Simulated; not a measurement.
Gas-phase electronic energies from the program, PBE0-D4/def2-TZVP geometries. CCSD(T)/CBS is the MP2 limit (def2-TZVPP, def2-QZVPP) plus CCSD(T) − MP2 in def2-TZVPP, frozen cores. This one scheme is used for every species. DFT in def2-TZVPP. Scalar relativity is left out up to krypton. Each species was taken in one conformer, which may not be the lowest.

Reaction (hydrogenolysis of a C–B bond): `B[CH](Cl)[Zn][F]` + H₂ → `[F][Zn][CH2]Cl` + BH₃

```csv
level,ΔE (kJ/mol)
PBE0-D4,40.3
PBE0,35.6
CCSD/def2-TZVPP,22.9
HF/def2-QZVPP,-13.4
```

What does CCSD(T)/CBS give? (Estimate.)

The calculation gave: +33.5 kJ/mol. The listed levels differ from it by 6.8, 2.1, -10.6, -46.9 kJ/mol.

Largest T1 diagnostic among the species: 0.015.

In def2-TZVPP, CCSD(T) changes the Hartree–Fock value by +46.5 kJ/mol (the triples alone add +9.8 kJ/mol) and MP2 by +51.7 kJ/mol. The D4 term adds +9.0 kJ/mol with B3LYP and +4.7 kJ/mol with PBE0; it sums over pairs of atoms, weighted by their polarisabilities, and B3LYP, whose exchange is more repulsive, gets the larger term. From PBE to PBE0 (25 % exact exchange), in def2-TZVPP and without D4, ΔE moves by −9.5 kJ/mol.

B3LYP here is the variant with VWN-RPA as its local correlation; programs differ in this.

Wall-clock times of runs on species here (2 to 8 atoms): CCSD(T)/def2-TZVPP single point (2 runs), 0.1 to 0.85 s each on 2 threads; PBE0-D4/def2-TZVP relaxation (4 runs), 0.15 to 32 s each on 2 to 4 threads. They ran on Arm Neoverse V1 or Arm Neoverse V2 (where recorded). Some hosts were shared, so the times are rough. The program was a development build.
